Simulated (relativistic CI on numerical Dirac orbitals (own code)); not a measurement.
## Slater and spin-orbit integrals, Lr LXIV

Method of calculation: Dirac-Coulomb-Breit CI, separate exchange-only KLI orbitals for each configuration, model QED (radiative potential, 1s self-energy scaled to tabulated hydrogen-like ionisation energies), unscaled Slater integrals (own radial code, finite nucleus).

Slater integrals F^k, G^k are unscaled and averaged over j, outside the closed core [Ar] 3d10; ζ comes from projecting the Hamiltonian with its Breit term on Σ l·s of the shell.

- 4s²4p⁶4d⁴: F^2(4d,4d) = 377940, F^4(4d,4d) = 257500, ζ(4d) = 335910 cm⁻¹; <r>(4d) = 0.2625, <r^2>(4d) = 0.07897 (bohr units).
- 4s²4p⁶4d³4f: F^2(4d,4d) = 377750, F^4(4d,4d) = 257370, ζ(4d) = 335610, F^2(4d,4f) = 383090, F^4(4d,4f) = 247710, G^1(4d,4f) = 363970, G^3(4d,4f) = 259410, G^5(4d,4f) = 193210, ζ(4f) = 73949 cm⁻¹; <r>(4d) = 0.2626, <r^2>(4d) = 0.07907, <r>(4f) = 0.2395, <r^2>(4f) = 0.0646 (bohr units).
- 4s²4p⁵4d⁵: ζ(4p) = 2.9633e+06, F^2(4d,4d) = 377890, F^4(4d,4d) = 257460, F^2(4p,4d) = 376890, G^1(4p,4d) = 461200, G^3(4p,4d) = 295870, ζ(4d) = 335210 cm⁻¹; <r>(4p) = 0.2613, <r^2>(4p) = 0.07782, <r>(4d) = 0.2625, <r^2>(4d) = 0.07899 (bohr units).

Q: Give the Racah parameters of the d shell in 4s²4p⁶4d⁴.

A: B = F²/49 − 5F⁴/441 = 4794 cm⁻¹ and C = 35F⁴/441 = 20436 cm⁻¹.

Averages of the first 10 configurations, taken without configuration mixing, which lowers the lowest level and can move excited configurations by several eV; other configurations of the list can lie among them:

```
Configuration  Parity  States  Average energy above the lowest level (eV)
    4s²4p⁶4d⁴    even     210                                       254.5
  4s²4p⁶4d³4f     odd    1680                                       644.1
    4s²4p⁵4d⁵     odd    1512                                       791.7
     4s4p⁶4d⁵    even     504                                      1367.6
   4s4p⁶4d⁴4f     odd    5880                                      1753.6
4s²4p⁶4d²4f5s     odd    1260                                      1841.4
  4s²4p⁶4d³5s    even     240                                      1452.9
  4s²4p⁶4d³5p     odd     720                                      1709.0
  4s²4p⁶4d³5d    even    1200                                      1957.9
4s²4p⁶4d²5s5p     odd     540                                      2915.9
```

Timing: the run behind this took 3.1 s on one thread of Arm Neoverse N1. The host was shared, so the time is rough.
